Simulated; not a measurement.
Species: the uranium ion U2+. Configuration: [Xe] 4f14 5d10 5f4 6s1 6p6 6d1 (not the ground configuration). Calculated with a radial shooting solver on a logarithmic mesh with Libxc functionals: scalar-relativistic Kohn-Sham, LDA (Slater exchange, Perdew-Wang correlation), spin-polarised, spherical densities, point nucleus; open shells are filled with parallel spins first (spin-orbit coupling, left out, can overturn this in heavy ions).

Normalised radial functions P(r) = r R(r), r in bohr:

```
   r/bohr * 6s down, o 5f up, + 5f down (the largest magnitude, 0.939, reaches the edge; | marks zero, & curves that meet)
0.0007391                             & *
 0.001175                             & *
  0.00187                             &  *
  0.00295                             &  *
 0.004691                             &   *
 0.007461                             &  *
  0.01177                             & *
  0.01872                           * &
  0.02978                        *    &
  0.04698                         *   |&
  0.07471                             | &*
   0.1188                             |     &*
   0.1875                        *    |          &
   0.2982                     *       |         +o
   0.4742                          &  |             *
   0.7482         &                   |  *
     1.19  * o+                       |
    1.893         *  &                |
    2.986                      &  *   |
    4.749                           +o*
    7.553                             &
```

6s down (empty): eigenvalue -59.469 eV, 5 radial nodes at r = 0.0154, 0.0632, 0.163, 0.358, 0.778 bohr, <r> = 1.47 bohr, 90 % of the charge inside 2.10 bohr. 5f up: eigenvalue -17.535 eV, 1 radial node at r = 0.439 bohr, <r> = 1.45 bohr, 90 % of the charge inside 2.35 bohr. 5f down (empty): eigenvalue -14.812 eV, 1 radial node at r = 0.438 bohr, <r> = 1.49 bohr, 90 % of the charge inside 2.44 bohr.

The calculation behind this needed 0.3 s on one thread (processor not recorded).
